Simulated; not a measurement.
Input (RPA@PBE/def2-QZVPP): A basis named .json is the Basis Set Exchange file of that set.

Input:
```yaml
crystal:
  periodic: [false, false, false]
  atoms:
    - {symbol: Cu, position_ang: [-0.00000000, -0.00000000, -0.41954120]}
    - {symbol: F, position_ang: [0.00000000, 0.00000000, 1.35185499]}
basis:
  gaussian:
    orbitals: def2-QZVPP.json
hamiltonian:
  xc: pbe
magnetization: {spin_polarized: false}
correlation: {method: rpa, electrons: outside_noble_gas}
```

Output:

```
WARN dft: RAYON_NUM_THREADS=1 ignored (pool sized by the plan → 1); use --threads N
Functional definition: PBE
integrals: 0.17 GiB planned
1060 factors; integrals over basis functions are off by at most 1.2e-3 eV
mean field: 0.71 GiB planned
mean field evaluation 1: about -47345.4192 eV, gradient 6.9e1 eV
mean field evaluation 2: about -47345.4163 eV, gradient 6.9e1 eV
mean field evaluation 4: about -47334.7490 eV, gradient 1.0e2 eV
mean field evaluation 8: about -47351.2122 eV, gradient 5.7e-1 eV
mean field evaluation 16: about -47351.2123 eV, gradient 2.4e-5 eV
mean field evaluation 32: about -47250.5577 eV, gradient 2.1e2 eV
mean field -47351.21232087 eV, -1740.1249569876 hartree, gradient 1.6e-6 eV, S^2 0.000000; 0 other end points of the search recorded, 0 dependent functions left out
10 core orbitals not correlated
reference -47304.21656859 eV, -1738.3978949462 hartree; 9, 9 occupied and 138, 138 virtual orbitals, 1060 factors
Total energy: -47333.82059567 eV, -1739.4858228748 hartree
```
